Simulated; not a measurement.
Cost and result for the atomization energy of `C#[C][Ga]([NH2])[SiH3]` (11 atoms, 10 bonds).

Cartesian coordinates in Å:
```
C 0.836 0.619 2.932
C 0.456 0.525 1.788
Ga -0.112 0.290 -0.031
N -0.895 1.749 -0.762
Si 0.158 -1.737 -1.272
H 1.169 0.709 3.941
H -1.245 1.790 -1.704
H -1.026 2.615 -0.268
H -0.595 -2.847 -0.628
H 1.593 -2.128 -1.329
H -0.339 -1.586 -2.667
```

Total charge 0; spin multiplicity 1. Correlated methods include outer-core shells of Ga, which these sets cover unevenly. Scalar relativity is left out up to krypton. The structure was optimised at the PBE0-D4/def2-TZVP level. It is one conformer, not always the lowest. Program: an electronic-structure code. Hardware: A = 2 threads of an AMD EPYC 7R13 on a shared host; B = 2 threads of an AMD EPYC 7R13 on a shared host and a share of an NVIDIA H100 80 GB. Times are those of one run each, without the atoms' runs, and a repeat can differ threefold. Electronic energies, without spin–orbit coupling; frozen cores. CCSD(T)/CBS adds CCSD(T) − MP2 in def2-TZVPP to the MP2 limit, and its time is that of the two runs behind it. T1 = 0.014. With those shells the extrapolation isn't a true limit. B3LYP takes the VWN-RPA correlation (the form of Gaussian; ORCA's B3LYP/G).

CCSD(T)/CBS is a level of theory with its own doubt, some kJ/mol a heavy atom from the limit and from the frozen cores, so smaller differences don't rank the functionals.

```
                                level  functions  wall time  atomization (kJ/mol)  difference from CCSD(T)/CBS  per bond
                 CCSD(T)/def2-SVP [B]        122      1.9 s                3584.5                       -241.9     -24.2
               CCSD(T)/def2-TZVPP [B]        267      3.7 s                3726.0                       -100.4     -10.0
  PBE-D4/def2-TZVPP (with forces) [A]        267      4.2 s                3870.9                         44.5       4.5
                   MP2/def2-QZVPP [B]        510      4.7 s                3842.1                         15.7       1.6
              BHLYP-D4/def2-TZVPP [A]        267        6 s                3698.9                       -127.5     -12.8
               PBE0-D4/def2-TZVPP [A]        267        6 s                3802.0                        -24.4      -2.4
          CAM-B3LYP-D4/def2-TZVPP [A]        267        7 s                3820.7                         -5.7      -0.6
B3LYP-D4/def2-TZVPP (with forces) [A]        267        8 s                3805.0                        -21.4      -2.1
                    CCSD(T)/CBS(def2)          –      8.4 s                3826.4                          0.0       0.0
              PBE-QIDH/def2-TZVPP [A]        267       11 s                3786.8                        -39.6      -4.0
                B97M-V/def2-TZVPP [A]        267       13 s                3813.8                        -12.6      -1.3
               ωB97X-V/def2-TZVPP [A]        267       13 s                3827.0                          0.6       0.1
 ωB97M-V/def2-TZVPP (with forces) [A]        267       19 s                3812.8                        -13.6      -1.4
```

From r2SCAN to r2SCAN0 (25 % exact exchange), in def2-TZVPP and without D4, the atomization energy moves by −65.3 kJ/mol: exact exchange takes away binding that semilocal exchange gives to molecules. The D4 term adds +38.4 kJ/mol with B3LYP and +20.4 kJ/mol with PBE0; it sums over pairs of atoms, weighted by their polarisabilities, and B3LYP, whose exchange is more repulsive, gets the larger term. In def2-TZVPP, CCSD(T) changes the Hartree–Fock value by +1012.7 kJ/mol (the triples alone add +65.7 kJ/mol) and MP2 changes it by +1069.3 kJ/mol; breaking electron pairs costs correlation energy, which Hartree–Fock lacks.
